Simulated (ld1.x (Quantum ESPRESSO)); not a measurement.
## Configuration tests for strontium (PAW)

| Quantity | Value |
| --- | --- |
| Element | strontium |
| Generator | ld1.x (Quantum ESPRESSO) 7.5 |
| Type | PAW |
| Functional | PBEsol |
| Relativity | fully relativistic |
| Frozen core | [Ar] 3d10 |
| Valence charge | 10 |
| Reference configuration | 4s2 4p6 4d0 5s2 5p0 |
| Partial waves | 4s (bound): rcut 1.80, rcutus 2.25 bohr; 5s (bound): rcut 1.80, rcutus 2.25 bohr; 4p (bound): rcut 2.10, rcutus 2.35 bohr; 5p (bound, empty): rcut 2.10, rcutus 2.35 bohr; 4d (bound, empty): rcut 2.10, rcutus 2.55 bohr; 4d channel at 0.35 Ry: rcut 2.10, rcutus 2.55 bohr |
| Local potential | all-electron potential smoothed inside 2.00 bohr (lloc = -1) |
| Core correction | Bessel-smoothed model core, default radius (core density twice the valence density) |
| Augmentation charge | PSQ, inside the norm-conserving radii |

Open shells are filled in proportion to 2j + 1 (rel_dist='average').

Energies are relative to the spin-unpolarised reference configuration 4s2 4p6 4d0 5s2 5p0; without spin polarisation the order of configurations can differ from experiment. Not all tests gave a result: test run stopped at test 4 of 7 (negative rho). The frozen-core shift is the all-electron ΔE with the core orbitals held at their reference shape minus the fully relaxed ΔE.

| valence configuration | charge | ΔE all-electron (eV) | error AE − PS (meV) | frozen-core shift (meV) |
| --- | --- | --- | --- | --- |
| 4s2 4p6 4d0 5s1 5p0 | +1 | 5.895 | 0.0 | 0.0 |
| 4s2 4p6 4d0 5s0 5p0 | +2 | 16.790 | +0.3 | +0.3 |
| 4s2 4p6 4d0 5s1.5 5p0 | +0.5 | 2.346 | 0.0 | 0.0 |

The ghost test of this file was not conclusive.

Time and hardware: the run behind this took 3 s (wall time) on one thread (processor not recorded).
